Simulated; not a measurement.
Question: Calculated with a radial shooting solver on a logarithmic mesh with Libxc functionals: scalar-relativistic Kohn-Sham, LDA (Slater exchange, VWN5 correlation), spin-polarised, spherical densities, finite nucleus; open shells are filled with parallel spins first (spin-orbit coupling, left out, can overturn this in heavy ions); Fermi nuclear charge, rms radius of each element as measured or else 0.836 A^(1/3) + 0.57 fm. Response by self-consistent Sternheimer equations with the Hartree and adiabatic LDA kernel, the relativistic mass of each level held fixed and spin-orbit coupling left out. For heavy and open-shell atoms this level of theory can miss by tens of per cent. Rank Cm3+, Np, Ge, Pt+, Nb+, Xe2+, Ru, Hg+, Nb (NIST ground configurations) by static dipole polarisability, largest first.

Answer: Np 139.6, Nb 88.00, Ru 56.32, Ge 44.32, Nb+ 28.17, Hg+ 18.25, Pt+ 16.12, Xe2+ 12.70, Cm3+ 8.448 bohr^3.

Cost: 9 timed runs behind this took 1.7 to 11 s of wall time each (median 3.2 s), on one thread (processor not recorded).
